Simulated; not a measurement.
`C[N](C)[Zr]([F])([F])[F]` + NH₃ → `[NH2][Zr]([F])([F])[F]` + dimethylamine  (ligand exchange at a Zr–N bond)

Program: an electronic-structure code. Geometries: PBE0-D4/def2-TZVP. ΔE: electronic, gas phase. CCSD(T)/CBS is the MP2 limit (def2-TZVPP, def2-QZVPP) plus CCSD(T) − MP2 in def2-TZVPP, frozen cores. This one scheme is used for every species. DFT in def2-TZVPP. B3LYP here is the variant with VWN-RPA as its local correlation; programs differ in this. def2 core potentials past Kr. For Zr outer-core shells are correlated without core-valence functions, which leaves a few kJ/mol of doubt a bond. Each species was taken in one conformer, which may not be the lowest.

```tsv
level	ΔE (kcal/mol)	difference from CCSD(T)/CBS
revPBE-D4	2.9	0.1
r2SCAN-D4	2.3	-0.5
BHLYP-D4	1.7	-1.1
CAM-B3LYP-D4	1.3	-1.5
ωB97X-V	1.3	-1.5
B2PLYP	1.8	-1.0
BLYP	0.6	-2.2
r2SCAN	1.9	-0.9
PBE0	0.9	-1.9
B3LYP	0.4	-2.4
LC-ωPBE	0.0	-2.8
RPA@PBE/def2-TZVPP	3.7	0.9
MP2/def2-SVP	4.3	1.5
MP2/def2-TZVPP	4.3	1.5
HF/def2-QZVPP	-2.0	-4.8
MP2/def2-QZVPP	4.0	1.2
CCSD(T)/CBS	2.8	0
```

Largest T1 diagnostic among the species: 0.017.

The D4 term adds +1.9 kcal/mol with B3LYP and +1.1 kcal/mol with PBE0; it sums over pairs of atoms, weighted by their polarisabilities, and B3LYP, whose exchange is more repulsive, gets the larger term. At CCSD(T), def2-SVP lies +0.9 kcal/mol from the extrapolated value and def2-TZVPP +0.6 kcal/mol. From BLYP to BHLYP (50 % exact exchange), in def2-TZVPP and without D4, ΔE moves by −0.8 kcal/mol.

CCSD(T)/CBS has its own doubt, a few kJ/mol and more with outer-core shells, so smaller differences from it don't rank the levels.

Wall-clock times of runs on species here (4 to 13 atoms): revPBE-D4/def2-TZVPP single point (4 runs), 0.56 to 8.5 s each on 2 to 4 threads, plus one NVIDIA H100 GPU for one of the runs; PBE0-D4/def2-TZVP vibrational analysis (4 runs), 7.5 s to 3 min each on 2 to 4 threads, plus one NVIDIA H100 GPU for one of the runs. They ran on AMD EPYC 7R13 or Arm Neoverse V2 (where recorded). Some hosts and some GPUs were shared, and the program was a development build.
